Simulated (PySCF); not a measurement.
Geometry (Å), atoms numbered from 1 in this order:
```xyz
14

Br   -3.1283    1.0563    1.5897
B    -2.4083    0.3812   -0.0483
C    -0.8867    0.3962   -0.3437
C    -0.2206   -1.0106   -0.1306
C     1.0322   -0.2840    0.3899
C     0.1863    0.9843    0.5955
H    -3.2058   -0.1243   -0.7998
H    -0.7173    0.7019   -1.3910
H    -0.1232   -1.6579   -1.0148
H    -0.7183   -1.5870    0.6658
H     1.7745   -0.1500   -0.4125
H     1.5419   -0.7141    1.2652
H     0.6315    1.9483    0.3080
H    -0.1905    1.0735    1.6264
```

Computational details: B3LYP/pcJ-1 (pcSseg-1 on Br) coupling constants (spin–dipole term only in couplings to heteroatoms), PBE0/pcSseg-1 with gauge-including orbitals, structure optimised with PBE0-D3(BJ)/def2-SVP, in PySCF 2.14 (non-relativistic Hamiltonian, one conformer, isolated molecule, rapidly exchanging positions averaged).

List the cross peaks expected in HSQC, COSY and HMBC spectra.

## Answers



HSQC (one-bond C–H):
```csv
δH,δC,"¹J(C,H) (Hz)"
2.86 (H8),37.5 (C3),132
2.21 (H10/H14),24.9 (C4/C6),140
2.20 (H11),22.3 (C5),138
1.84 (H9/H13),24.9 (C4/C6),146
1.74 (H12),22.3 (C5),144
```

COSY cross peaks (|J| ≥ 2 Hz):
```csv
δH,δH,abs. J (Hz),bonds
7.28 (H7),2.86 (H8),2.5,3
2.86 (H8),2.21 (H10/H14),12.9,3
2.86 (H8),1.84 (H9/H13),9.9,3
2.21 (H10/H14),2.20 (H11),12.0,3
2.21 (H10/H14),1.84 (H9/H13),12.2,2
2.21 (H10/H14),1.74 (H12),9.7,3
2.20 (H11),1.84 (H9/H13),10.1,3
2.20 (H11),1.74 (H12),11.8,2
```

HMBC (two and three bonds, |J| ≥ 2.5 Hz):
```csv
δH,δC [abs. J in Hz]
7.28 (H7),"37.5 (C3) [10.8], 24.9 (C4/C6) [3.2]"
2.86 (H8),24.9 (C4/C6) [4.5]
2.21 (H10/H14),22.3 (C5) [3.5]
2.20 (H11),24.9 (C4/C6) [4.0]
1.84 (H9/H13),"37.5 (C3) [2.6], 24.9 (C4/C6) [10.5], 22.3 (C5) [2.9]"
1.74 (H12),"37.5 (C3) [9.6], 24.9 (C4/C6) [2.5]"
```

Shifts are taken against calculated references (same method and geometry level): ¹H (σref 31.27), ¹³C (σref 184.41) vs TMS.

Relativistic effects, spin–orbit coupling among them, are left out; they matter for Br and for the light atoms bonded to it. Hydrogens on boron are broadened and split by ¹¹B (spin 3/2, 80 %) and 10B (spin 3). A carbon bonded to boron is broadened by the quadrupolar boron nucleus and is often missing from a measured spectrum. Unscaled 3J(H,H) at this level run about 10 % above measured values. Shifts are as computed. Against solution values, carbons near 30 ppm lie about +2 ppm off and those near 130 ppm about +5 ppm. Of 1309 compounds with measured shifts, 239 miss one by over three times the rms of a fit or turn the order of signals round; such compounds aren't used in these exercises. 3J across rotatable bonds or in flexible rings reflects this conformer alone.

Of two timed runs behind this (inputs of 14 atoms), the shorter took 18 s of wall time and the longer 57 s, on one thread of Arm Neoverse V1. For example: PBE0/pcSseg-1 NMR shielding, 18 s. The hosts were shared with other jobs.
